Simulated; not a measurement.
A set of 12 reactions (group exchange), with CCSD(T)/CBS values in kJ/mol:

```
                                                                       reaction      ΔE
`CC(C)[O][Al]([Cl])[CH](C)C` + `[MgH2]` → `C[CH](C)[MgH]` + `CC(C)[O][AlH][Cl]`    20.9
                                  `BrC[SiH]1C=N1` + CH₄ → `C[SiH]1C=N1` + `CBr`    -1.2
                               `C[NH][SnH3]` + `CCl` → `Cl[CH2][SnH3]` + CH₃NH₂    14.2
                    `CNB(F)[SiH2]Cl` + `O/C=C\F` → `CNB(F)F` + `O/C=C/[SiH2]Cl`  -249.6
                     `C[S][Al]([F])[F]` + `COCN` → `CCOCN` + `[F][Al]([F])[SH]`   -34.1
       `B[O][Al]([Cl])[Cl]` + `CC(C)=CF` → `BC/C(C)=C\F` + `[OH][Al]([Cl])[Cl]`   133.1
                 `F[SiH2][O][GeH3]` + `COC=N` → `COC(=N)[SiH2]F` + `[OH][GeH3]`   138.3
                                   `FCC(F)I` + `CC(F)F` → `CC(F)(F)C(F)CF` + HI   -20.9
                `O=[C](O)[GaH2]` + `C[SiH2]Cl` → `Cl[SiH2][CH2][GaH2]` + `O=CO`   -23.5
  `[CH3][SnH2][SiH3]` + `CC[O][InH][Cl]` → `[CH3][SnH2][SiH2][InH][Cl]` + `CCO`   -17.1
                                `[F][GaH][Cl]` + `C#N` → `N#[C][GaH][Cl]` + H–F    44.2
        `O[SiH]([SiH3])[TeH]` + `[AlH2][Cl]` → `O[SiH]([SiH3])[AlH][Cl]` + H₂Te    72.6
```

Calculated with an electronic-structure code (gas phase, PBE0-D4/def2-TZVP geometries, no zero-point term in ΔE). CCSD(T)/CBS is the MP2 limit (def2-TZVPP, def2-QZVPP) plus CCSD(T) − MP2 in def2-TZVPP, frozen cores. This one scheme is used for every species. Double bonds are as drawn, so ΔE can hold a change between cis and trans. DFT in def2-TZVPP. B3LYP here is the variant with VWN-RPA as its local correlation; programs differ in this. def2 core potentials past Kr. For Br, Ga, Ge, I, In, Mg, Sn, Te outer-core shells are correlated without core-valence functions, which leaves a few kJ/mol of doubt a bond. Scalar relativity is left out up to krypton. One conformer a species, not always the lowest. Close contacts that the SMILES don't draw, and that count in the energies: Ga···Cl 2.78 Å in `Cl[SiH2][CH2][GaH2]`.

(1) Give the mean, mean absolute and largest difference (level minus CCSD(T)/CBS, kJ/mol) for: r2SCAN-D4, B3LYP-D4, ωB97M-V, B2PLYP, r2SCAN, B3LYP, HF/def2-TZVPP, CCSD/def2-TZVPP, CCSD(T)/def2-TZVPP, MP2/def2-QZVPP, SCS-MP2/def2-QZVPP, HF/CBS(def2), MP2/CBS(def2), CCSD/CBS(def2). (Best estimate.)

The largest T1 diagnostic in the set is 0.017, for `O=[C](O)[GaH2]` (customary mark 0.02).

CCSD(T)/CBS is a level of theory with its own doubt, and the functionals carry their triple-zeta basis error, so these figures describe this set and don't rank the functionals.

Answers

(1) Computed: 
```csv
level,mean,mean absolute,largest
r2SCAN-D4,0.5,4.2,12.4
B3LYP-D4,3.4,5.4,10.4
ωB97M-V,-0.1,3.2,-9.2
B2PLYP,2.5,4.4,10.7
r2SCAN,0.6,3.8,13.2
B3LYP,3.7,7.2,17.6
HF/def2-TZVPP,5.5,12.9,43.6
CCSD/def2-TZVPP,-0.8,4.0,-9.3
CCSD(T)/def2-TZVPP,-1.1,2.0,-7.6
MP2/def2-QZVPP,-0.6,4.3,-15.7
SCS-MP2/def2-QZVPP,1.9,4.0,-10.2
HF/CBS(def2),6.4,13.6,44.6
MP2/CBS(def2),-0.4,5.0,-15.3
CCSD/CBS(def2),0.3,2.2,7.0
```

Wall times of runs on species here (2 to 23 atoms): PBE0-D4/def2-TZVPP single point (48 runs), 0.15 to 17 s each on 2 to 6 threads, plus one NVIDIA H100 GPU for 4 of the runs; r2SCAN-D4/def2-TZVPP single point (48 runs), 0.5 to 17 s each on 2 to 6 threads, plus one NVIDIA H100 GPU for 4 of the runs; B97M-V/def2-TZVPP single point (39 runs), 0.45 to 36 s each on 2 to 6 threads, plus one NVIDIA H100 GPU for 3 of the runs; wB97M-V/def2-TZVPP single point (48 runs), 0.55 to 35 s each on 2 to 6 threads, plus one NVIDIA H100 GPU for 4 of the runs; PBE0-D4/def2-TZVP relaxation (48 runs), 0.76 s to 3.6 min each on 2 to 6 threads, plus one NVIDIA H100 GPU for 5 of the runs; PBE0-D4/def2-TZVP vibrational analysis (38 runs), 1.2 s to 5.3 min each on 2 to 4 threads, plus one NVIDIA H100 GPU for 3 of the runs. They ran on various AMD EPYC, Arm Neoverse and Intel Xeon processors (where recorded). Some hosts and some GPUs were shared, so the times are rough. The program was a development build.
